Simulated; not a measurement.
`C#C[SiH](F)Cl` + `BCS` → `BCS[SiH](F)Cl` + `C#C` at 500 K and 1 bar (ligand exchange at the Si–C bond).

Gas-phase electronic energies from the program, PBE0-D4/def2-TZVP geometries. CBS: MP2 limit from def2 TZ/QZ plus the TZ coupled-cluster correction, frozen cores. This one scheme is used for every species. One conformer a species, not always the lowest. Close contacts that the SMILES don't draw, and that count in the energies: S···B 2.11 Å in `BCS[SiH](F)Cl`.

| species | CCSD(T)/CBS energy (Eh) | H − E (kJ/mol) | S (J/(mol·K)) |
| --- | --- | --- | --- |
| `C#C[SiH](F)Cl` | -926.02177 | 125.9 | 383.9 |
| `BCS` | -463.59975 | 181.0 | 347.9 |
| `BCS[SiH](F)Cl` | -1312.41493 | 224.0 | 447.9 |
| `C#C` | -77.22717 | 90.7 | 225.3 |

H − E and S are ideal-gas, rigid-rotor, harmonic terms from PBE0-D4/def2-TZVP, for one conformer and one mirror image of each species. 1 Eh = 2625.50 kJ/mol, R = 8.31446 J/(mol·K).

Problem. By hand: ΔE, ΔH, ΔS and ΔG.

Solution. ΔE = (-1312.41493) + (-77.22717) − (-926.02177) − (-463.59975) = -0.02058 Eh = -54.0 kJ/mol. Δ(H − E) = 224.0 + 90.7 − 125.9 − 181.0 = 7.8, so ΔH = -46.2 kJ/mol. ΔS = 447.9 + 225.3 − 383.9 − 347.9 = -58.6 J/(mol·K). ΔG = -46.2 − 500 × (-58.6)/1000 = -16.9 kJ/mol.

Problem. By hand: the equilibrium constant, and the temperature at which ΔG would vanish if ΔH and ΔS stayed fixed.

Solution. log₁₀ K = −ΔG/(RT ln 10) = 1.8. ΔG = 0 at ΔH/ΔS = 788 K.

TΔS isn't small against ΔH here. A doubt of 5 kJ/mol in ΔE shifts log₁₀ K by 0.5 here. Other conformers and mirror images would add mixing entropy, several J/(mol·K) or more a flexible species. These are equilibria of isolated gas molecules and say nothing of rates. Largest T1 diagnostic: 0.013 (customary marks: 0.02 for closed shells, 0.045 for open ones).

Wall times of runs on species here (4 to 11 atoms): PBE0-D4/def2-TZVP relaxation (4 runs), 2.4 to 80 s each; PBE0-D4/def2-TZVP vibrational analysis (4 runs), 6 s to 4.2 min each. They ran on 2 to 4 threads of Arm Neoverse V1 (where recorded). Some hosts were shared with other jobs. The program was a development build.
